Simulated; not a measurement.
The cluster SiC3, relaxed as a singlet with RKS PBE-D4/def2-TZVP, starting from the GFN1-xTB geometry. Force threshold 0.02 eV/Å.

An occupied level of the charge 0 singlet lies above an empty one (by up to 0.18 eV), so this SCF solution is probably not the lowest. Another isomer (singlet) lies 4.67 eV lower at PBE0-D4/def2-TZVP; other spin states weren't run for this one.

Start:

```xyz
4

Si    0.654    0.094    0.415
C    -0.861   -0.140   -0.519
C    -1.890   -0.286   -1.165
C     2.097    0.332    1.268
```

```csv
step,energy (eV),largest force component (eV/Å),SCF passes
1,-10970.3685,3.899,121
2,-10970.6904,1.747,88
3,-10970.7581,2.391,60
4,-10970.8109,1.913,42
5,-10970.8981,1.316,42
6,-10970.9560,0.470,35
7,-10970.9615,0.072,28
8,-10970.9629,0.059,25
9,-10970.9644,0.011,27
```

Force components are those of the run's own axes.

End:

```xyz
4

Si    0.512    0.512    0.265
C    -0.723   -0.515   -0.397
C    -1.745   -0.139   -1.078
C     1.956    0.142    1.210
```

By distances, no bond broke or formed. The bond that changes most is Si1–C4, from 1.69 to 1.76 Å (atoms count from 1).

No frequencies were taken in this run, so the end may be a saddle point.

Hardware: 4 threads of Arm Neoverse V2 on a shared host. Wall time 8.5 s.
